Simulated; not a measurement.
A made-up structure of CH4BOS (charge +1), closed shell:

```csv
atom,x (Å),y (Å),z (Å)
C1,-0.9227,0.9931,0.8885
S2,-1.4278,-0.1548,-0.1265
B3,0.2471,-0.8855,-0.7881
O4,1.3206,-0.3158,-0.2889
H5,0.1351,1.1880,1.0534
H6,-1.6652,1.5849,1.4192
H7,-1.3918,-1.5141,-0.1540
H8,2.1802,-0.6428,-0.5859
```

It is relaxed with PBE-D4/def2-SVP and then PBE0-D4/def2-TZVP. Atoms count as bonded within 1.22 times the sum of their covalent radii (H–H: 0.88 Å). The end point is not checked to be a true minimum.

(1) Does its bonding change? (Judge from chemistry; the calculation decides.)

Results:

(1) The calculation gives: Yes. Formed: B3–H7; broken: S2–H7.

Where it ends: The first stage lowers the energy by 5.10 eV in 21 steps. It ends as CH₄BOS ([CH2][S][BH][OH]), total charge +1:
```tsv
atom	x (Å)	y (Å)	z (Å)
C1	-0.9835	1.2329	0.9227
S2	-1.6291	-0.0573	0.2005
B3	-0.0557	-1.0039	-0.4361
O4	1.0828	-0.4129	-0.1522
H5	0.0924	1.3916	0.9594
H6	-1.6477	1.9605	1.3838
H7	-0.2800	-2.0143	-1.0136
H8	1.8964	-0.8435	-0.4467
```

Labels in which every atom is bracketed show which atoms are joined, not bond orders.

For scale, one of the runs: PBE0-D4/def2-TZVP relaxation, 154 basis functions, launched by `dft run in.yaml --threads 2 --pin off --events-out ev --progress --plain --max-ram 4352MiB`. Hardware: 2 CPU threads of an Arm Neoverse V2, shared host. Wall time about 24 s.
